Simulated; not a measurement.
Kinetic energies: the exact non-interacting value of the Kohn-Sham orbitals and orbital-free approximations, in hartree. Species: Og [Rn] 5f14 6d10 7s2 7p6; Zn [Ar] 3d10 4s2; P4+ [Ne] 3s1. All-electron calculation, non-relativistic Kohn-Sham, exchange-only LDA, spin-polarised, spherical densities, point nucleus. Program: a radial shooting solver on a logarithmic mesh with Libxc functionals. Every spin shell is full or empty, so the densities are truly spherical. Functionals are evaluated on that one density, not self-consistently.

functional           Og       Zn      P4+
exact           46303.5  1773.91  334.948
Thomas-Fermi      44415   1661.0   310.11
von Weizsacker    14373   874.36   210.32
TF + vW           58788   2535.4   520.43
TF + vW/9         46012   1758.2   333.48
TF + vW/5         47289   1835.9   352.17
LC94              46316   1771.7   335.67
APBEK             46320   1773.3   336.08
revAPBEK          46371   1777.6   337.37
Perdew 92         46015   1758.4   333.52
Thakkar           45890   1763.8   335.07
Pearson           45959   1750.8   329.53
LKT               52666   2186.8   442.38
PG1               51243   2100.7   422.47
DePristo-Kress    46203   1770.2   335.46
Ernzerhof         46090   1764.9   335.96

Time and hardware: 3 timed runs behind this needed 0.11 to 0.38 s of wall time each, on one thread (processor not recorded).
